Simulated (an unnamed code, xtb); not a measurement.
**Relaxing a trial structure of CH2BClF**

The starting geometry of this gas-phase doublet has its atoms placed at random.

```xyz
6

C    -0.1844    0.3177   -0.4994
B     0.8327   -1.1901   -0.0687
Cl   -1.5678    0.1878    1.0210
F     0.3989   -0.6598    1.4833
H     1.5125    0.2204   -0.1206
H     0.4859   -1.5227    1.3248
```

Task: One run relaxed it with r2SCAN-D4/def2-SVP. What is a likely outcome?

Result: It falls apart into CHBCl + FH. Distances that change by over a tenth: B2–F4 (1.70 → 2.93 Å), B2–H6 (1.47 → 2.16 Å). Contacts that close: C1–B2 (1.87 → 1.36 Å), C1–Cl3 (2.06 → 1.63 Å), B2–H5 (1.57 → 1.18 Å).

The energy falls by 7.22 eV over 28 steps:

```csv
step,E − E(last) (eV)
1,7.225
4,1.792
7,0.385
10,0.070
13,0.023
16,0.005
19,0.000
22,0.000
25,0.000
28,0.000
```

Final geometry (Å):

```yaml
atoms:
  - { symbol: C, position_ang: [-0.4964, 0.0527, 0.0221] }
  - { symbol: B, position_ang: [0.8185, -0.0532, -0.3266] }
  - { symbol: Cl, position_ang: [-2.0777, 0.2571, 0.3624] }
  - { symbol: F, position_ang: [0.8681, -1.5451, 2.1956] }
  - { symbol: H, position_ang: [1.9622, -0.1959, -0.5875] }
  - { symbol: H, position_ang: [0.4030, -1.1622, 1.4744] }
```

From the same start GFN2-xTB reaches the same bonding as this run.

From so rough a start the end depends on the optimiser's path, so another program may land elsewhere. The end wasn't checked by frequencies. Open shells are spin-unrestricted. Run with the unnamed code, 65 s on 2 threads of Intel(R) Xeon(R) 6975P-C (Granite Rapids) (shared host).
